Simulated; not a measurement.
Reactions of CH5F2NOSi, SMILES `N[SiH](F)OCF`.

Program: an electronic-structure code. Geometries: PBE0-D4/def2-TZVP. ΔE: electronic, gas phase. CCSD(T)/CBS adds triple-zeta CCSD(T) − MP2 to the extrapolated MP2 energy (def2 sets, frozen cores). This one scheme is used for every species, atoms too. DFT in def2-TZVPP. No spin–orbit coupling; open shells (•) take unrestricted orbitals. Spin–orbit coupling would lower the free atoms: a little for C, F, O, Si. Each species was taken in one conformer, which may not be the lowest.

| reaction | PBE-D4 (kcal/mol) |
| --- | --- |
| `N[SiH](F)OCF` + H₂ → `FCO[SiH2]F` + NH₃ | 13.3 |
| `N[SiH](F)OCF` → C• + 2 F• + 5 H• + N• + O• + Si• | 1042.5 |
| `N[SiH](F)OCF` → `[CH2]F`• + `N[SiH]([O])F`• | 100.4 |
| `N[SiH](F)OCF` + `N[SiH](S)Cl` → `N[Si@H](F)S[Si@@H](N)Cl` + `OCF` | 6.2 |
| `N[SiH](F)OCF` + `N[SiH](N)O` → `N[Si@H](O)N[Si@@H](N)F` + `OCF` | 2.7 |
| `N[SiH](F)OCF` + `N[SiH2]N` → `N[SiH2]N[SiH](N)F` + `OCF` | 4.2 |
| `N[SiH](F)OCF` → `N[SiH2]C(O)(F)F` | 65.8 |
| `N[SiH](F)OCF` + PH₃ → `N[SiH](F)P` + `OCF` | 16.3 |
| `N[SiH](F)OCF` + `CCN` → `CCNCF` + `N[SiH](O)F` | -7.7 |
| `N[SiH](F)OCF` → `[CH]F` + `N[SiH](O)F` | 87.3 |

(1) Give the CCSD(T)/CBS values in the same order. (Estimate.)

Largest T1 diagnostic: 0.025, for `N[SiH]([O])F`•, so its coupled-cluster energy is less sure.

Answers

(1) Computed: 13.9, 1027.0, 111.7, 10.0, 5.2, 6.0, 74.3, 21.3, -7.8, 82.7 kcal/mol.

Wall-clock times of runs on species here (2 to 15 atoms): PBE-D4/def2-TZVPP single point (20 runs), 0.1 to 11 s each on 2 to 4 threads, plus one NVIDIA H100 GPU for 3 of the runs; PBE0-D4/def2-TZVP vibrational analysis (14 runs), 0.15 s to 3.6 min each on 2 to 4 threads. They ran on various AMD EPYC and Arm Neoverse processors (where recorded). Some hosts and some GPUs were shared with other jobs. The program was a development build.
